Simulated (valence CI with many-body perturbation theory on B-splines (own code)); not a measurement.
Values are calculated unless marked as measured or tabulated.
Hyperfine factors and g values of Db XLI

Level of theory: valence CI with perturbative core correlation (CI+MBPT): five valence electrons over a frozen Dirac-Fock core [Kr] 4d10 4f14, a basis of 11 s, 11 p, 10 d, 8 f, 5 g, 2 h functions for each j, with the one-electron correlation potential Σ1, the two-electron term Σ2, the three-electron term Σ3, Breit, model QED; selected CI, second order for the rest, scaled by the run's own slope (own B-spline code, finite nucleus).

No measured spectrum was set against this ion. As an estimate, large intervals hold to a few tenths of a per cent, small ones and those within an open d or f shell to about a per cent. The list stops below the first excitations out of the core. The start configuration was taken from a lighter ion of the sequence.

A/g_I is the dipole constant over the nuclear g factor μ/I (μ in nuclear magnetons, uniformly magnetised nucleus), B/Q the quadrupole constant per barn. Both hold the static response of the core; the bare values leave it out. Large factors of s and p1/2 electrons are usually good to 5 to 10 %; those of open d and f shells near neutrality can be off by tens of per cent, and small factors of p3/2, d and f electrons come from cancelling terms and can be off by a factor of two or in sign, in half-filled shells by more. B is blank for J = 1/2, where it vanishes, and for nearly pure S terms. Energies count from the lowest level.

Levels are named by their leading jj configuration (3d3/2^4 stands for four electrons in 3d with j = 3/2), which in mixed levels can hold well under half, so a name can repeat and another be missing.

```tsv
Level	E (eV)	g	A/g_I (MHz)	A/g_I bare	B/Q (MHz/b)	B/Q bare
(5s^2 5p1/2^2 5p3/2) J=3/2	0.00	1.343	57100	52500	135000	129000
(5s^2 5p1/2^2 5d3/2) J=3/2	146.35	0.789	30000	28500	24700	22300
(5s^2 5p1/2 5p3/2^2) J=3/2	166.69	1.463	-201000	-197000	10100	9710
(5s^2 5p1/2 5p3/2^2) J=5/2	170.73	1.196	317000	304000	65.0	103
(5s^2 5p1/2 5p3/2^2) J=1/2	176.18	0.660	1350000	1310000		
(5s^2 5p1/2^2 5d5/2) J=5/2	181.68	1.202	11900	11200	15600	13200
(5s 5p1/2^2 5p3/2^2) J=5/2	263.00	1.470	739000	710000	27900	26900
(5s 5p1/2^2 5p3/2^2) J=1/2	274.75	2.044	3440000	3320000		
(5s 5p1/2^2 5p3/2^2) J=3/2	275.67	1.186	-608000	-589000	-20200	-19500
```

The calculation behind this took 1.9 min on one thread of AMD EPYC 7R43 (Zen 3). The host was shared with other jobs, which can slow a run.
